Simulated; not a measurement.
Results of a calculation; reference values are marked as such.
Isoelectronic series with 78 electrons, each ion in its NIST ground configuration. Level of theory: scalar-relativistic Kohn-Sham, PBE, spin-polarised, spherical densities, point nucleus; open shells are filled with parallel spins first (spin-orbit coupling, left out, can overturn this in heavy ions) (a radial shooting solver on a logarithmic mesh with Libxc functionals). Total energies (hartree) and orbital eigenvalues (hartree) (* marks an orbital that is empty in some or all of the ions):

Pt: configuration [Xe] 4f14 5d9 6s1; E (hartree) -18413.5333; 6s down* -0.18652; 5d down -0.20653; 6s up* -0.22370; 5d up -0.23920; 5p down -2.04553
Tl3+: configuration [Xe] 4f14 5d10; E (hartree) -20243.8846; 6s down* -1.28681; 5d down -1.62864; 6s up* -1.28681; 5d up -1.62864; 5p down -3.87559
Po6+: configuration [Xe] 4f14 5d10; E (hartree) -22184.7196; 6s down* -2.85602; 5d down -3.71966; 6s up* -2.85602; 5d up -3.71966; 5p down -6.44406
Fr9+: configuration [Xe] 4f14 5d10; E (hartree) -24239.3084; 6s down* -4.80576; 5d down -6.30027; 6s up* -4.80576; 5d up -6.30027; 5p down -9.52733
Th12+: configuration [Xe] 4f14 5d10; E (hartree) -26411.7310; 6s down* -7.11112; 5d down -9.32351; 6s up* -7.11112; 5d up -9.32351; 5p down -13.07845
Np15+: configuration [Xe] 4f14 5d10; E (hartree) -28706.8139; 6s down* -9.76367; 5d down -12.76674; 6s up* -9.76367; 5d up -12.76674; 5p down -17.07751
Cm18+: configuration [Xe] 4f14 5d10; E (hartree) -31130.2222; 6s down* -12.76278; 5d down -16.61728; 6s up* -12.76278; 5d up -16.61728; 5p down -21.51524
Es21+: configuration [Xe] 4f14 5d10; E (hartree) -33688.6277; 6s down* -16.11275; 5d down -20.86740; 6s up* -16.11275; 5d up -20.86740; 5p down -26.38768
No24+: configuration [Xe] 4f14 5d10; E (hartree) -36389.9559; 6s down* -19.82175; 5d down -25.51227; 6s up* -19.82175; 5d up -25.51227; 5p down -31.69393
Db27+: configuration [Xe] 4f14 5d10; E (hartree) -39243.7379; 6s down* -23.90162; 5d down -30.54878; 6s up* -23.90162; 5d up -30.54878; 5p down -37.43510
Hs30+: configuration [Xe] 4f14 5d10; E (hartree) -42261.6196; 6s down* -28.36814; 5d down -35.97503; 6s up* -28.36814; 5d up -35.97503; 5p down -43.61364

Timing: 11 timed runs behind this took 0.39 to 0.43 s of wall time each (median 0.42 s), on one thread (processor not recorded).
